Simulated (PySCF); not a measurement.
**AtC⁺ at PBE0**

Computed with PBE0; PySCF, scalar-relativistic core potentials, basis sets At cc-pVDZ-PP with ECP60, C cc-pVDZ.

```json
{"state": "triplet, unpaired electrons π ↑↑, a mixture of terms (⟨Lz²⟩ = 2.0), a second solution, started from another occupation", "bond length": "2.318 Å", "harmonic wavenumber": "458 cm⁻¹", "force constant": "1.40 mdyn/Å", "rotational constant Be": "0.2764 cm⁻¹", "anharmonicity ωexe": "2.46 cm⁻¹", "vibration–rotation constant αe": "0.00214 cm⁻¹", "bond order (Mayer)": "1.21", "dipole moment (positive dipole points towards C; it is taken about the centre of mass and depends on that origin)": "0.94 D"}
```

These are scalar-relativistic numbers at best; spin–orbit coupling would shift them, the dissociation energy most.
